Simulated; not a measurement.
Reactions of BFH$_{6}$OSi$_{2}$ (`OB[SiH2][SiH2]F`).

Isolated molecules relaxed with PBE0-D4/def2-TZVP; ΔE leaves out vibrations. CCSD(T)/CBS adds triple-zeta CCSD(T) − MP2 to the extrapolated MP2 energy (def2 sets, frozen cores). This one scheme is used for every species, atoms too. DFT in def2-TZVPP. Open shells (•) are unrestricted, without spin–orbit coupling. Spin–orbit coupling would lower the free atoms: a little for B, F, O, Si. Each species was taken in one conformer, which may not be the lowest.

```tsv
reaction	MP2/CBS(def2) (kJ/mol)	PBE-D4 (kJ/mol)	CCSD(T)/CBS(def2) (kJ/mol)
`OB[SiH2][SiH2]F` + `BO[SiH2]F` → `F[SiH2]O[SiH2]F` + `B[SiH2]BO`	22	40	24
`OB[SiH2][SiH2]F` + `OCF` → `FCO[SiH2]F` + `OB[SiH3]`	-108	-72	-101
`OB[SiH2][SiH2]F` + H₂O → `O[SiH2][SiH2]F` + `BO`	-93	-64	-85
`OB[SiH2][SiH2]F` + `C=O` → `O=C[SiH2]BO` + `F[SiH3]`	-3	11	1
`OB[SiH2][SiH2]F` + `C[SiH2]C(F)S` → `OBC(F)S` + `C[SiH2][SiH2][SiH2]F`	-43	-45	-44
`OB[SiH2][SiH2]F` + H₂ → `OB[SiH3]` + `F[SiH3]`	-15	5	-15
`OB[SiH2][SiH2]F` + `CBCF` → `F[SiH2][SiH2]F` + `CBCBO`	-266	-218	-248
`OB[SiH2][SiH2]F` + `[SiH3]S` → `OBS[SiH3]` + `F[SiH2][SiH3]`	-91	-78	-82
`OB[SiH2][SiH2]F` + `N#CO` → `N#COBO` + `F[SiH2][SiH3]`	-145	-122	-140
`OB[SiH2][SiH2]F` → B• + F• + 6 H• + O• + 2 Si•	3856	3824	3807
```

Largest T1 diagnostic: 0.017, for `O=C[SiH2]BO`.

Wall-clock times of runs on species here: PBE0-D4/def2-TZVP vibrational analysis (19 runs), 0.15 s to 3.7 min each. They ran on 2 to 4 threads of various AMD EPYC, Arm Neoverse and Intel Xeon processors (where recorded). Some shared hosts; development build.
